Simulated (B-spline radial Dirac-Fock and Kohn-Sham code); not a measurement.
# Diagram lines of Bk²⁹⁺

System: the Bk²⁹⁺ ion, 1s2 2s2 2p6 3s2 3p6 3d10 4s2 4p6 4d10 4f14 5s2 5p6.

The computed values come from a radial B-spline solver: Dirac-Fock energy differences between relaxed states, corrected for Breit and QED terms. A line energy is the difference of two single-hole energies; the list is a selection of electric-dipole transitions between resolved j subshells. Electron correlation is not included.

| line | energy (eV) | wavelength (Å) |
| --- | --- | --- |
| K-O3 | 131440.4 | 0.094327 |
| K-O2 | 131344.2 | 0.094396 |
| Kβ2' | 130344.5 | 0.095120 |
| Kβ2'' | 130025.4 | 0.095354 |
| Kβ1 | 126583.1 | 0.097947 |
| Kβ3 | 125417.2 | 0.098857 |
| Kα1 | 112116.7 | 0.11058 |
| Kα2 | 107179.4 | 0.11568 |
| Lγ4 | 25155.8 | 0.49286 |
| L1-O2 | 25059.6 | 0.49476 |
| L2-O1 | 24078.4 | 0.51492 |
| Lγ3 | 24059.9 | 0.51531 |
| Lγ2 | 23740.8 | 0.52224 |
| Lγ1 | 23460.8 | 0.52847 |
| Lγ5 | 22659.1 | 0.54717 |
| Lβ3 | 20298.5 | 0.61080 |
| Lβ1 | 20030.5 | 0.61898 |
| Lβ7 | 19141.2 | 0.64774 |
| Lβ4 | 19132.6 | 0.64802 |
| Lβ2 | 18581.8 | 0.66723 |
| Lβ15 | 18523.6 | 0.66933 |
| Lη | 17832.8 | 0.69526 |
| Lβ6 | 17721.9 | 0.69961 |
| Lα1 | 15319.8 | 0.80930 |
| Lα2 | 15093.3 | 0.82145 |
| Lℓ | 12895.6 | 0.96145 |
| M1-O3 | 6428.2 | 1.9288 |
| M1-O2 | 6332.0 | 1.9581 |
| M2-O1 | 5840.6 | 2.1228 |
| M1-N3 | 5332.3 | 2.3252 |
